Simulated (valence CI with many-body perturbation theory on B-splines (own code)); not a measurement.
**Which ion has this spectrum?**

A relativistic CI+MBPT calculation for an atom or ion with 41 electrons gives these levels (eV):

```tsv
J	Parity	E	g
5/2	even	0.000	1.25
5/2	even	41.242	1.33
7/2	even	47.071	1.17
3/2	even	47.903	1.14
11/2	even	48.307	1.10
9/2	even	50.716	1.13
5/2	even	52.536	1.13
1/2	even	54.491	1.74
7/2	even	54.588	1.06
3/2	even	63.565	0.80
5/2	even	87.686	1.33
7/2	even	92.260	1.21
11/2	even	93.002	1.09
9/2	even	93.741	1.14
```

The energies are calculated, and their last digits are not significant.

Which is it?
A. Ra47+
B. Th49+
C. Ac48+
D. Pa50+

C. Ac48+, ground level (4d3/2^4 4d5/2) J=5/2.

Cost: the calculation behind this needed 3.9 min of wall time on one thread of Intel Xeon Platinum 8488C (Sapphire Rapids). The host was shared with other jobs.
